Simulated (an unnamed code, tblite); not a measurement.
Cost and result up the ladder for Si₁₉H₂₈, a nanocrystal cut from cubic silicon (47 atoms). Total charge 0; singlet. Geometry: PBE-D4/def2-SVP.

```xyz
47

Si   -1.2822    1.9060   -3.3316
Si    2.2872    2.4460   -2.2716
Si   -3.9129    0.7135   -0.7464
Si   -0.2596    1.1691    0.2751
Si   -2.8971    0.0980    2.8238
Si   -1.6859   -2.3811    0.0698
Si    0.7796    0.6564    3.9162
Si    0.9230   -1.1986   -2.4957
Si    1.9621   -1.8268    1.1530
Si    3.3320    1.8147    1.4073
Si   -3.3688    0.8545   -3.0338
Si    0.4269    1.0352   -1.9658
Si    4.0832    1.9853   -0.8187
Si   -0.9407   -2.6012   -2.1557
Si   -2.1782   -0.1453    0.5947
Si    1.4630    0.4078    1.6766
Si   -1.2481   -0.4309    4.4205
Si    0.0725   -3.2141    1.4005
Si    2.6152   -2.0614   -1.0997
H    -0.8661    1.8358   -4.7799
H    -1.4448    3.3620   -2.9664
H     1.8250    3.8571   -1.9980
H     2.7490    2.3804   -3.7062
H    -4.2032    2.1116   -0.2558
H    -5.1617   -0.1116   -0.5585
H    -0.5789    2.6080    0.6137
H    -3.2731    1.5478    3.0139
H    -4.1329   -0.7351    3.0569
H    -2.9255   -3.2206    0.2784
H     0.5819    2.1334    4.1593
H     1.8712    0.1773    4.8407
H     1.3636   -1.2762   -3.9395
H     3.0717   -2.3091    2.0591
H     2.9186    3.1944    1.8601
H     4.4550    1.3511    2.3016
H    -4.4313    1.6601   -3.7433
H    -3.3464   -0.5201   -3.6453
H     5.0922    3.1054   -0.9132
H     4.7679    0.7107   -1.2317
H    -2.0428   -2.2999   -3.1374
H    -0.5011   -4.0316   -2.3680
H    -1.0371   -1.9198    4.4714
H    -1.7211    0.0173    5.7832
H    -0.3384   -3.3325    2.8449
H     0.4309   -4.5945    0.8999
H     3.9394   -1.3926   -1.3618
H     2.7671   -3.5356   -1.3966
```

The unnamed code on 2 threads of AMD EPYC 7R13 on a shared host and a share (18 GiB) of an NVIDIA H100 80GB HBM3; xTB runs through tblite. Times are rough, summed over both states, and most runs start from the orbitals of an earlier one. PBE0-D4/def2-TZVP serves as the yardstick here, not as an exact answer. The other state is a triplet.

The xTB rows come from tblite. Single mean-field runs in def2-TZVP are fitted with def2-universal-jkfit. HOMO above LUMO, or a gap near zero within one spin, warns that the state may not be the lowest or that an electron is smeared out.

xTB has no spin-polarisation term.

| level | functions | wall time | vertical triplet (eV) | difference from PBE0-D4/def2-TZVP (eV) | remarks |
| --- | --- | --- | --- | --- | --- |
| GFN1-xTB | 227 | – | 2.53 | -2.05 | – |
| GFN2-xTB | 199 | – | 2.82 | -1.76 | – |
| PBE0-D4/def2-TZVP | 871 | 28 s | 4.58 | 0.00 | – |
| PBE-D4/def2-TZVP (with forces) | 871 | 29 s | 3.97 | -0.61 | gap within one spin near zero (triplet) |
